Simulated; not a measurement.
Coulomb parameter of the 6d shell of the hassium ion Hs+ in the model configuration [Rn] 5f14 6d6 7s1, as a second difference U = [E(n + 0.5) + E(n - 0.5) - 2 E(n)] / (0.5)^2 with all orbitals relaxed. "Bare": the charge of the atom changes with n. "Screened": the 7s shell takes up the change at fixed total charge, which measures U(6d,6d) + U(7s,7s) - 2 U(6d,7s). Calculated with a radial shooting solver on a logarithmic mesh with Libxc functionals: scalar-relativistic Kohn-Sham, BLYP, spin-unpolarised, spherical densities, finite nucleus; Fermi nuclear charge, rms radius 5.97 fm (estimated from 0.836 A^(1/3) + 0.57 fm).

case                   configuration  E - E(n) (eV)
start              [Rn] 5f14 6d6 7s1          0.000
bare +0.5        [Rn] 5f14 6d6.5 7s1         -5.319
bare -0.5        [Rn] 5f14 6d5.5 7s1          7.659
screened +0.5  [Rn] 5f14 6d6.5 7s0.5          1.061
screened -0.5  [Rn] 5f14 6d5.5 7s1.5         -0.959

U(bare) = 9.360 eV, U(screened by 7s) = 0.407 eV, against the Slater integral F0(6d,6d) = 12.322 eV with frozen orbitals.

Time and hardware: 5 timed runs behind this took 0.24 to 0.25 s of wall time each (median 0.24 s), on one thread (processor not recorded).
